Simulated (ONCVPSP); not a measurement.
How hard is this Ge (Z = 32) ONCV potential?

```
Element                 : germanium (Ge)
Generator               : ONCVPSP 4.0.1
Type                    : optimised norm-conserving Vanderbilt (ONCV)
Functional              : revPBE
Relativity              : scalar-relativistic
Frozen core             : [Ne]
Valence charge          : 22
Reference configuration : 3s2 3p6 3d10 4s1.5 4p2.5
Partial waves           : 3s+4s: rc 1.20 bohr, ncon 4, nbas 7, qcut 8.7 1/bohr, 2 projectors; 3p+4p: rc 0.95 bohr, ncon 4, nbas 9, qcut 14.4 1/bohr, 2 projectors; 3d: rc 0.90 bohr, ncon 5, nbas 9, qcut 17.2 1/bohr, 2 projectors, debl 3.1 Ha
Local potential         : polynomial inside 0.70 bohr (lpopt 5, dvloc0 1 Ha)
Core correction         : polynomial model core, fcfact 0.3
```

Problem. For each optimised wave give the share of its norm inside rc, the residual kinetic energy above qcut (Ha) and the cutoffs (Ha) for errors of 10, 1, 0.1 and 0.01 mHa per electron.

Solution.

```csv
wave,norm inside rc,residual KE,10 mHa,1 mHa,0.1 mHa,0.01 mHa
3s,0.980,1.2e-05,17.3,21.6,25.6,40.1
4s,0.092,9.2e-05,13.3,18.4,37.6,105.6
3p,0.878,1.6e-08,49.3,62.5,74.1,83.8
4p,0.022,2.1e-08,32.4,47.2,59.8,70.6
3d,0.738,5.8e-05,110.8,128.9,143.6,328.6
d projector 2,0.040,2.2e-05,94.4,118.7,137.2,172.6
```

The occupied waves need 129 Ha and 144 Ha for 1 and 0.1 mHa.

The ONCVPSP run behind this took 5.8 s on one thread (processor not recorded).
